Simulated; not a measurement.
Db4+, configuration [Rn] 5f14 6d1. Method: scalar-relativistic Kohn-Sham, BLYP, spin-polarised, spherical densities, point nucleus; open shells are filled with parallel spins first (spin-orbit coupling, left out, can overturn this in heavy ions); computed with a radial shooting solver on a logarithmic mesh with Libxc functionals.

Radial electron density D(r) = 4 pi r^2 rho(r):

r (bohr)   D(r) (e/bohr)   spin D(r)
0.0006514          29.52  -0.0000413
0.0008829          41.44  -0.0000571
0.001206           57.59  -0.0000777
0.001635           77.40   -0.000102
0.002233           101.2   -0.000128
0.003027           125.7   -0.000152
0.004135           147.4   -0.000172
0.005604           159.2   -0.000190
0.007656           157.2   -0.000229
0.01038            144.4   -0.000331
0.01417            136.5   -0.000487
0.01921            154.1   -0.000305
0.02624            195.3     0.00171
0.03557            215.2     0.00827
0.04859            187.1      0.0211
0.06585            172.3      0.0314
0.08997            207.8      0.0199
0.1219             190.2    -0.00605
0.1666             140.4      0.0114
0.2258             160.8      0.0481
0.3084             121.0     0.00527
0.418              63.60      0.0433
0.571              61.41       0.102
0.7739             43.90     -0.0362
1.057              23.89       0.154
1.433              11.52       0.610
1.958              3.395       0.626
2.653             0.5894       0.276
3.624            0.05769      0.0474
4.912           0.002670     0.00259

D(r) has 5 maxima, at r = 0.00627, 0.0344, 0.0990, 0.237, 0.544 bohr, and minima at 0.0137, 0.0613, 0.171, 0.468 bohr, inside which lie 1.79, 10.64, 30.27, 63.19 electrons.

Time and hardware: the run behind this took 0.44 s of wall time on one thread (processor not recorded).
